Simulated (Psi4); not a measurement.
**Vertical ionisation from total energies**

System: disilazane (H7NSi2), singlet, at a GFN2-xTB geometry. Level: MP2/def2-SVP in Psi4. Sums are taken with unrounded values, so a last digit can differ.

Total energies at one geometry, open shells unrestricted:

```
state                          E (Eh)
-------------------------  ----------
charge +0, multiplicity 1  -636.59914
charge +1, multiplicity 2  -636.24293
charge +0, multiplicity 3  -636.35763
```

### Question
Work out the vertical ionisation energy, the singlet-triplet gap.

### Answer
IP = E(+1) - E(0) = 0.35621 Eh × 27.2114 eV/Eh = 9.69 eV. The triplet lies 0.24151 Eh = 6.57 eV above the singlet. All are values of this method in this basis, for the states on which the SCF converged; none is measured.
